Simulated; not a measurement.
The numbers below are computed, except where a source is named.
Kinetic energies: the exact non-interacting value of the Kohn-Sham orbitals and orbital-free approximations, in hartree. Species: Au [Xe] 4f14 5d10 6s1; Rf4+ [Rn] 5f14; Cf18+ [Hg]; Mc [Rn] 5f14 6d10 7s2 7p3; Re [Xe] 4f14 5d5 6s2. Level of theory: non-relativistic Kohn-Sham, LDA (Slater exchange, Perdew-Wang correlation), spin-polarised, spherical densities, point nucleus (a radial shooting solver on a logarithmic mesh with Libxc functionals). Every spin shell is full or empty, so the densities are truly spherical. Functionals are evaluated on that one density, not self-consistently.

| functional | Au | Rf4+ | Cf18+ | Mc | Re |
|---|---|---|---|---|---|
| exact | 17854.7 | 34319.1 | 29704.8 | 43567.1 | 15774.7 |
| Thomas-Fermi | 17025 | 32868 | 28420 | 41779 | 15025 |
| von Weizsacker | 6343.9 | 11113 | 9862.4 | 13638 | 5707.2 |
| TF + vW | 23369 | 43981 | 38282 | 55418 | 20733 |
| TF + vW/9 | 17730 | 34102 | 29516 | 43295 | 15660 |
| LC94 | 17856 | 34333 | 29718 | 43582 | 15772 |
| APBEK | 17860 | 34338 | 29723 | 43586 | 15776 |
| revAPBEK | 17885 | 34378 | 29759 | 43635 | 15799 |
| Perdew 92 | 17731 | 34105 | 29518 | 43298 | 15661 |
| Thakkar | 17714 | 34030 | 29462 | 43185 | 15649 |
| Pearson | 17702 | 34059 | 29475 | 43244 | 15634 |
| PG1 | 20075 | 38167 | 33135 | 48263 | 17775 |
| DePristo-Kress | 17817 | 34252 | 29649 | 43476 | 15738 |

Time and hardware: 5 timed runs behind this needed 0.31 to 0.39 s of wall time each (median 0.33 s), on one thread (processor not recorded).
